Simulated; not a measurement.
Results of a calculation; reference values are marked as such.
Species: At. Configuration: [Hg] 6p5. Level of theory: non-relativistic Kohn-Sham, PBE, spin-polarised, spherical densities, point nucleus; open shells are filled with parallel spins first (spin-orbit coupling, left out, can overturn this in heavy ions); relativity is left out, which matters for an element this heavy (a radial shooting solver on a logarithmic mesh with Libxc functionals).

Radial electron density D(r) = 4 pi r^2 rho(r):

| r (bohr) | D(r) (e/bohr) | spin D(r) |
|---|---|---|
| 0.0008021 | 3.118 | -0.00000282 |
| 0.0009338 | 4.132 | -0.00000369 |
| 0.001087 | 5.456 | -0.00000480 |
| 0.001266 | 7.174 | -0.00000618 |
| 0.001473 | 9.385 | -0.00000783 |
| 0.001729 | 12.38 | -0.00000985 |
| 0.002013 | 15.98 | -0.0000119 |
| 0.002343 | 20.48 | -0.0000137 |
| 0.002728 | 26.00 | -0.0000147 |
| 0.003176 | 32.66 | -0.0000137 |
| 0.003697 | 40.53 | -0.00000841 |
| 0.004304 | 49.57 | 0.00000489 |
| 0.005011 | 59.63 | 0.0000325 |
| 0.005833 | 70.38 | 0.0000848 |
| 0.006791 | 81.27 | 0.000178 |
| 0.007905 | 91.53 | 0.000336 |
| 0.009203 | 100.3 | 0.000595 |
| 0.0108 | 106.8 | 0.00103 |
| 0.01257 | 109.7 | 0.00166 |
| 0.01464 | 109.3 | 0.00258 |
| 0.01704 | 106.5 | 0.00384 |
| 0.01984 | 102.9 | 0.00546 |
| 0.02309 | 101.2 | 0.00736 |
| 0.02688 | 104.1 | 0.00929 |
| 0.0313 | 113.0 | 0.0108 |
| 0.03644 | 127.0 | 0.0113 |
| 0.04242 | 142.3 | 0.0101 |
| 0.04938 | 153.2 | 0.00695 |
| 0.05749 | 155.1 | 0.00264 |
| 0.06692 | 147.8 | -0.000916 |
| 0.07853 | 136.0 | -0.000878 |
| 0.09143 | 130.2 | 0.00457 |
| 0.1064 | 134.6 | 0.0136 |
| 0.1239 | 144.4 | 0.0205 |
| 0.1442 | 147.6 | 0.0188 |
| 0.1679 | 135.2 | 0.00838 |
| 0.1955 | 111.8 | -0.000834 |
| 0.2276 | 93.47 | 0.00437 |
| 0.2649 | 91.89 | 0.0245 |
| 0.3084 | 101.3 | 0.0406 |
| 0.3591 | 104.0 | 0.0327 |
| 0.418 | 89.41 | 0.00778 |
| 0.4866 | 63.85 | 0.000972 |
| 0.5711 | 41.03 | 0.0383 |
| 0.6648 | 31.12 | 0.0893 |
| 0.774 | 28.87 | 0.0999 |
| 0.901 | 26.73 | 0.0507 |
| 1.049 | 21.43 | -0.00644 |
| 1.221 | 14.71 | 0.00779 |
| 1.422 | 9.338 | 0.125 |
| 1.655 | 6.314 | 0.301 |
| 1.927 | 4.913 | 0.454 |
| 2.243 | 4.043 | 0.513 |
| 2.611 | 3.117 | 0.460 |
| 3.04 | 2.111 | 0.336 |
| 3.567 | 1.187 | 0.194 |
| 4.153 | 0.5831 | 0.0941 |
| 4.835 | 0.2438 | 0.0374 |
| 5.628 | 0.08577 | 0.0120 |
| 6.552 | 0.02466 | 0.00298 |
| 7.628 | 0.005583 | 0.000528 |
| 8.88 | 0.0009618 | 0.0000581 |

D(r) has 4 maxima, at r = 0.0133, 0.0548, 0.139, 0.342 bohr, and minima at 0.0229, 0.0922, 0.249 bohr, inside which lie 1.92, 11.40, 30.66 electrons.

Timing: the run behind this took 0.34 s of wall time on one thread (processor not recorded).
